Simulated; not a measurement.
Input:

Input:
```yaml
crystal:
  periodic: [false, false, false]
  atoms:
    - {symbol: Pb, position_ang: [0.00750872, -0.00447387, 0.14975575]}
    - {symbol: F, position_ang: [0.92279409, 1.61388422, -0.68259941]}
    - {symbol: F, position_ang: [-0.99120685, -1.57312230, -0.68184189]}
basis:
  gaussian:
    orbitals: def2-TZVPD
hamiltonian:
  xc: {name: SVWN5}
total_charge: 1
magnetization: {spin_polarized: true, initial_magnetization: 1}
output: {forces: true}
```

### Question
What final total energy does it print?

### Answer
-390.80553 Eh (SVWN5/def2-TZVPD). The basis has 136 functions.
